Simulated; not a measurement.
Question: Coulomb parameter of the 5f shell of the nobelium ion No3+ in the model configuration [Rn] 5f12 7s1, as a second difference U = [E(n + 0.5) + E(n - 0.5) - 2 E(n)] / (0.5)^2 with all orbitals relaxed. "Bare": the charge of the atom changes with n. "Screened": the 7s shell takes up the change at fixed total charge, which measures U(5f,5f) + U(7s,7s) - 2 U(5f,7s). All-electron calculation, Dirac Kohn-Sham, BLYP, spin-unpolarised, spherical densities, finite nucleus; open shells are shared between the two j in proportion to 2j + 1; Fermi nuclear charge, rms radius 5.9 fm (estimated from 0.836 A^(1/3) + 0.57 fm). Program: a radial shooting solver on a logarithmic mesh with Libxc functionals. Estimate both.

Answer: U(bare) = 17.022 eV, U(screened by 7s) = 5.404 eV.

Timing: 5 timed runs behind this took 0.22 s of wall time each, on one thread (processor not recorded).
